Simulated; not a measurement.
`N[Si@H](Cl)/C=C\[Si@@H](N)Cl` + H–F → `N[SiH](F)Cl` + `C=C[SiH](N)Cl`  (ligand exchange at the Si–C bond)

Gas-phase electronic energies from the program, PBE0-D4/def2-TZVP geometries. CCSD(T)/CBS is the MP2 limit (def2-TZVPP, def2-QZVPP) plus CCSD(T) − MP2 in def2-TZVPP, frozen cores. This one scheme is used for every species. DFT in def2-TZVPP. B3LYP here is the variant with VWN-RPA as its local correlation; programs differ in this. HSE06 is defined as in plane-wave codes. Each species was taken in one conformer, which may not be the lowest.

| level | ΔE (kJ/mol) | difference from CCSD(T)/CBS |
| --- | --- | --- |
| LDA (SPW92) | -133.8 | 13.0 |
| PBE-D4 | -130.4 | 16.4 |
| revPBE-D4 | -122.6 | 24.2 |
| r2SCAN-D4 | -150.4 | -3.6 |
| PBE0-D4 | -136.2 | 10.6 |
| B3LYP-D4 | -143.1 | 3.7 |
| r2SCANh-D4 | -150.7 | -3.9 |
| r2SCAN0-D4 | -151.2 | -4.4 |
| HSE06-D4 | -136.3 | 10.5 |
| BHLYP-D4 | -152.6 | -5.8 |
| CAM-B3LYP-D4 | -154.2 | -7.4 |
| ωB97X-V | -151.5 | -4.7 |
| ωB97M-V | -150.2 | -3.4 |
| B2PLYP | -160.5 | -13.7 |
| PBE-QIDH | -149.2 | -2.4 |
| PBE | -146.1 | 0.7 |
| revPBE | -152.3 | -5.5 |
| BLYP | -166.4 | -19.6 |
| r2SCAN | -155.5 | -8.7 |
| PBE0 | -150.7 | -3.9 |
| B3LYP | -167.6 | -20.8 |
| r2SCANh | -156.3 | -9.5 |
| r2SCAN0 | -157.4 | -10.6 |
| HSE06 | -150.2 | -3.4 |
| BHLYP | -173.8 | -27.0 |
| CAM-B3LYP | -169.7 | -22.9 |
| LC-ωPBE | -158.7 | -11.9 |
| HF/def2-SVP | -167.4 | -20.6 |
| MP2/def2-SVP | -136.3 | 10.5 |
| CCSD/def2-SVP | -141.7 | 5.1 |
| CCSD(T)/def2-SVP | -136.2 | 10.6 |
| HF/def2-TZVPP | -189.7 | -42.9 |
| MP2/def2-TZVPP | -143.6 | 3.2 |
| SCS-MP2/def2-TZVPP | -152.3 | -5.5 |
| CCSD/def2-TZVPP | -153.4 | -6.6 |
| CCSD(T)/def2-TZVPP | -146.0 | 0.8 |
| HF/def2-QZVPP | -192.7 | -45.9 |
| HF/CBS(def2) | -193.1 | -46.3 |
| MP2/CBS(def2) | -144.3 | 2.5 |
| CCSD/CBS(def2) | -154.1 | -7.3 |
| CCSD(T)/CBS | -146.8 | 0 |

Largest T1 diagnostic among the species: 0.011.

The D4 term adds +24.5 kJ/mol with B3LYP and +14.5 kJ/mol with PBE0; it sums over pairs of atoms, weighted by their polarisabilities, and B3LYP, whose exchange is more repulsive, gets the larger term. In def2-TZVPP, CCSD(T) changes the Hartree–Fock value by +43.7 kJ/mol (the triples alone add +7.3 kJ/mol) and MP2 changes it by +46.1 kJ/mol.

CCSD(T)/CBS has its own doubt, a few kJ/mol and more with outer-core shells, so smaller differences from it don't rank the levels.

Wall-clock times of runs on species here (2 to 16 atoms): CCSD(T)/def2-QZVPP single point, 0.75 s on 2 threads; HSE06-D4/def2-TZVPP single point, 4.2 s on 4 threads; B3LYP-D4/def2-TZVPP single point (4 runs), 0.25 to 15 s each on 2 to 4 threads, plus one NVIDIA H100 GPU for one of the runs; r2SCAN0-D4/def2-TZVPP single point (4 runs), 0.45 to 15 s each on 2 to 4 threads, plus one NVIDIA H100 GPU for one of the runs; LC-wPBE/def2-TZVPP single point, 18 s on one NVIDIA H100 GPU, with 3 threads; PBE0-D4/def2-TZVP vibrational analysis (4 runs), 1.2 s to 3.2 min each on 2 to 4 threads, plus one NVIDIA H100 GPU for one of the runs. The processor wasn't recorded. Some GPUs were shared with other jobs. The program was a development build.
